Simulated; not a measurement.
**A relaxation, step by step**

CH4BFO2, singlet, PBE0-D4/def2-TZVP. Settings:

```yaml
hamiltonian: {xc: pbe0, dispersion: d4}
relax: {f_tol: 0.005, max_steps: 200}
```

Start, a step off a saddle point along its unstable mode:

| atom | x (Å) | y (Å) | z (Å) |
| --- | --- | --- | --- |
| B1 | -0.8418 | 0.7295 | -0.6797 |
| O2 | -0.4848 | -0.2020 | 0.3414 |
| C3 | 0.8457 | -0.3941 | 0.7516 |
| O4 | -1.3700 | -0.0957 | -1.5856 |
| H5 | -1.0621 | -0.7232 | -0.8437 |
| F6 | -0.6336 | 2.0308 | -0.5747 |
| H7 | 0.8685 | -1.2349 | 1.4476 |
| H8 | 1.1823 | 0.5123 | 1.2468 |
| H9 | 1.4959 | -0.6227 | -0.1039 |

```csv
step,energy less the last (meV),largest force component (eV/Å)
1,1678.7,1.786
4,571.5,1.636
7,87.9,0.838
10,2.6,0.043
13,2.2,0.004
16,2.1,0.002
19 (rejected trial),20.4,0.588
22 (rejected trial),1.8,0.055
25,1.5,0.050
28,1.3,0.031
31,1.0,0.043
34,0.5,0.048
37,0.2,0.036
40,0.1,0.024
43,0.0,0.009
45,0.0,0.004
```

Step 10, positions (Å) and forces (eV/Å):

```csv
atom,x,y,z,Fx,Fy,Fz
B1,-0.696,0.434,-0.679,0.002,-0.006,-0.013
O2,-0.159,-0.541,0.093,-0.022,-0.016,-0.035
C3,0.991,-0.299,0.881,0.043,0.030,0.021
O4,-1.770,0.197,-1.469,-0.002,-0.003,0.005
H5,-2.068,-0.713,-1.412,-0.002,0.001,0.009
F6,-0.182,1.664,-0.688,0.008,0.005,0.010
H7,1.105,-1.138,1.565,-0.010,-0.002,0.002
H8,0.895,0.625,1.456,-0.007,-0.004,0.003
H9,1.884,-0.229,0.254,-0.009,-0.005,-0.002
```

Step 40, positions (Å) and forces (eV/Å):

```tsv
atom	x	y	z	Fx	Fy	Fz
B1	-0.771	0.458	-0.594	0.012	-0.009	0.004
O2	-0.038	-0.547	-0.057	-0.005	0.024	-0.003
C3	1.044	-0.311	0.824	0.001	-0.004	0.000
O4	-1.797	0.198	-1.440	-0.001	-0.015	0.001
H5	-1.913	-0.743	-1.587	0.003	0.019	0.003
F6	-0.513	1.735	-0.313	-0.004	-0.018	-0.002
H7	0.880	-0.885	1.738	0.003	0.007	-0.009
H8	1.138	0.747	1.075	0.001	-0.009	-0.001
H9	1.969	-0.653	0.354	-0.010	0.003	0.006
```

Step 43, positions (Å) and forces (eV/Å):

| atom | x | y | z | Fx | Fy | Fz |
| --- | --- | --- | --- | --- | --- | --- |
| B1 | -0.778 | 0.457 | -0.586 | 0.001 | 0.009 | 0.000 |
| O2 | -0.026 | -0.545 | -0.071 | 0.007 | -0.001 | 0.006 |
| C3 | 1.048 | -0.310 | 0.819 | -0.003 | -0.004 | -0.002 |
| O4 | -1.800 | 0.198 | -1.437 | 0.002 | -0.004 | 0.002 |
| H5 | -1.899 | -0.742 | -1.605 | -0.001 | 0.002 | 0.000 |
| F6 | -0.542 | 1.732 | -0.277 | -0.003 | -0.005 | -0.002 |
| H7 | 0.862 | -0.854 | 1.747 | 0.002 | 0.005 | -0.007 |
| H8 | 1.165 | 0.752 | 1.040 | 0.001 | -0.007 | -0.001 |
| H9 | 1.969 | -0.688 | 0.369 | -0.007 | 0.003 | 0.004 |

Last step (45):

```json
{"atom": "B1", "x (Å)": "-0.7795", "y (Å)": "0.4567", "z (Å)": "-0.5835"}
{"atom": "O2", "x (Å)": "-0.0230", "y (Å)": "-0.5443", "z (Å)": "-0.0749"}
{"atom": "C3", "x (Å)": "1.0496", "y (Å)": "-0.3104", "z (Å)": "0.8171"}
{"atom": "O4", "x (Å)": "-1.8001", "y (Å)": "0.1977", "z (Å)": "-1.4360"}
{"atom": "H5", "x (Å)": "-1.8948", "y (Å)": "-0.7414", "z (Å)": "-1.6098"}
{"atom": "F6", "x (Å)": "-0.5510", "y (Å)": "1.7311", "z (Å)": "-0.2668"}
{"atom": "H7", "x (Å)": "0.8566", "y (Å)": "-0.8447", "z (Å)": "1.7493"}
{"atom": "H8", "x (Å)": "1.1734", "y (Å)": "0.7528", "z (Å)": "1.0310"}
{"atom": "H9", "x (Å)": "1.9689", "y (Å)": "-0.6974", "z (Å)": "0.3736"}
```

Hardware: 4 CPU threads of an Intel Xeon, shared host. Wall time about 3 min.
